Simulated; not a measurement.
MoCp2(NMe) (C₁₁H₁₃MoN). Total charge 0; triplet. Geometry PBE-D4/def2-SVP; atoms count from 1.

| atom | x (Å) | y (Å) | z (Å) |
| --- | --- | --- | --- |
| Mo1 | 0.262 | -0.308 | 0.477 |
| C2 | -0.227 | -0.043 | -1.775 |
| C3 | 0.117 | 1.291 | -2.215 |
| C4 | -0.870 | 2.190 | -1.759 |
| C5 | -1.835 | 1.469 | -1.024 |
| C6 | -1.468 | 0.069 | -1.018 |
| H7 | 0.118 | -0.953 | -2.289 |
| H8 | 1.015 | 1.550 | -2.792 |
| H9 | -0.867 | 3.278 | -1.917 |
| H10 | -2.714 | 1.890 | -0.517 |
| H11 | -2.198 | -0.742 | -0.881 |
| C12 | -0.213 | -2.736 | 0.076 |
| C13 | -0.767 | -2.340 | 1.328 |
| C14 | 0.310 | -1.871 | 2.156 |
| C15 | 1.531 | -1.985 | 1.396 |
| C16 | 1.196 | -2.524 | 0.106 |
| H17 | -0.786 | -3.097 | -0.788 |
| H18 | -1.826 | -2.378 | 1.610 |
| H19 | 0.225 | -1.532 | 3.196 |
| H20 | 2.540 | -1.748 | 1.755 |
| H21 | 1.900 | -2.726 | -0.710 |
| N22 | 0.697 | 1.309 | 0.953 |
| C23 | 0.925 | 2.691 | 1.133 |
| H24 | 0.461 | 3.237 | 0.275 |
| H25 | 0.463 | 3.071 | 2.073 |
| H26 | 2.010 | 2.937 | 1.151 |

In the def2 sets Mo takes a core potential; there is no spin–orbit coupling. At PBE0-D4/def2-SVP a singlet of charge 0 lies 0.97 eV below the triplet, each at its own geometry.

**Question.** Estimate the Mulliken populations from the PBE0/def2-SVP orbitals of the program.

**Answer.** 
```
atom  charge (e)  spin (α − β)  d electrons
 Mo1        0.38          1.72         4.50
  C2       -0.20         -0.13            –
  C3        0.05          0.38            –
  C4       -0.10         -0.17            –
  C5        0.05          0.38            –
  C6       -0.20         -0.13            –
  H7        0.07          0.01            –
  H8        0.02         -0.02            –
  H9        0.01          0.01            –
 H10        0.02         -0.02            –
 H11        0.07          0.01            –
 C12       -0.02          0.00            –
 C13       -0.04          0.06            –
 C14       -0.10         -0.03            –
 C15       -0.10         -0.03            –
 C16       -0.04          0.06            –
 H17        0.07          0.00            –
 H18        0.07          0.00            –
 H19        0.07          0.00            –
 H20        0.07          0.00            –
 H21        0.07          0.00            –
 N22       -0.45         -0.10            –
 C23        0.05          0.01            –
 H24        0.06         -0.01            –
 H25        0.06          0.00            –
 H26        0.06          0.00            –
```
Mulliken values depend strongly on the basis.

**Question.** Where does the spin sit?

**Answer.** Summed by element: Mo 1.72, C 0.40, H -0.02, N -0.10, of 2 unpaired in all. Largest on single atoms: Mo1 1.72, C3 0.38, C5 0.38.

**Question.** And the Mayer bond orders between heavy atoms (over 0.3)?

**Answer.** Mo1–C2 0.56 (2.32 Å); Mo1–C6 0.56 (2.32 Å); Mo1–C12 0.31 (2.51 Å); Mo1–C13 0.35 (2.43 Å); Mo1–C14 0.46 (2.29 Å); Mo1–C15 0.46 (2.29 Å); Mo1–C16 0.34 (2.43 Å); Mo1–N22 2.07 (1.74 Å); C2–C3 1.17 (1.45 Å); C2–C6 1.02 (1.46 Å); C3–C4 1.38 (1.41 Å); C4–C5 1.38 (1.41 Å); C5–C6 1.17 (1.45 Å); C12–C13 1.20 (1.43 Å); C12–C16 1.20 (1.43 Å); C13–C14 1.15 (1.44 Å); C14–C15 1.09 (1.44 Å); C15–C16 1.15 (1.44 Å); N22–C23 1.04 (1.41 Å).
